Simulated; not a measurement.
Reactions of Cl3H3OSi2, SMILES `Cl[SiH2]O[SiH](Cl)Cl`.

Program: an electronic-structure code. Geometries: PBE0-D4/def2-TZVP. ΔE: electronic, gas phase. CBS: MP2 limit from def2 TZ/QZ plus the TZ coupled-cluster correction, frozen cores. This one scheme is used for every species. Functionals use def2-TZVPP. For Ge outer-core shells are correlated without core-valence functions, which leaves a few kJ/mol of doubt a bond. Scalar relativity is left out up to krypton. One conformer a species, not always the lowest.

| reaction | PBE-D4 (kcal/mol) | CCSD(T)/CBS(def2) (kcal/mol) |
| --- | --- | --- |
| `Cl[SiH2]O[SiH](Cl)Cl` + `CO[SiH3]` → `CO[SiH2][SiH2]Cl` + `O[SiH](Cl)Cl` | 22.9 | 29.4 |
| `Cl[SiH2]O[SiH](Cl)Cl` + `CN[SiH](C)F` → `C[SiH](F)N[SiH](Cl)Cl` + `CO[SiH2]Cl` | 13.3 | 14.8 |
| `Cl[SiH2]O[SiH](Cl)Cl` + `[SiH3]P` → `P[SiH2]Cl` + `[SiH3]O[SiH](Cl)Cl` | 3.1 | 2.8 |
| `Cl[SiH2]O[SiH](Cl)Cl` + `CC(C)C` → `CC(C)[SiH2]Cl` + `CO[SiH](Cl)Cl` | 37.5 | 42.4 |
| `Cl[SiH2]O[SiH](Cl)Cl` + `CO[SiH](F)SC` → `CO[SiH](F)S[SiH2]Cl` + `CO[SiH](Cl)Cl` | 17.4 | 21.3 |
| `Cl[SiH2]O[SiH](Cl)Cl` + `C=COBO` → `[SiH3]O[SiH](Cl)Cl` + `C=COB(O)Cl` | 3.5 | 4.5 |
| `Cl[SiH2]O[SiH](Cl)Cl` + `O[SiH](O)C[SiH2]F` → `O[SiH](O)C[SiH](Cl)Cl` + `F[SiH2]O[SiH2]Cl` | -2.1 | -2.5 |
| `Cl[SiH2]O[SiH](Cl)Cl` + `BN` → `BN[SiH2]Cl` + `O[SiH](Cl)Cl` | 14.5 | 15.6 |
| `Cl[SiH2]O[SiH](Cl)Cl` + `[SiH3]BCl` → `Cl[SiH2]O[SiH2]Cl` + `[SiH3]B(Cl)Cl` | 1.0 | 2.6 |
| `Cl[SiH2]O[SiH](Cl)Cl` + `CC[NH][GeH3]` → `CC[N]([GeH3])[SiH2]Cl` + `O[SiH](Cl)Cl` | 7.2 | 8.8 |

Largest T1 diagnostic: 0.014, for `[SiH3]BCl`.

Wall times of runs on species here (6 to 16 atoms): PBE-D4/def2-TZVPP single point (27 runs), 0.7 to 14 s each on 2 to 4 threads, plus one NVIDIA H100 GPU for 7 of the runs; PBE0-D4/def2-TZVP vibrational analysis (19 runs), 9 s to 3.6 min each on 2 to 4 threads, plus one NVIDIA H100 GPU for 2 of the runs. They ran on various AMD EPYC, Arm Neoverse and Intel Xeon processors (where recorded). Some hosts and some GPUs were shared, so the times are rough. The program was a development build.
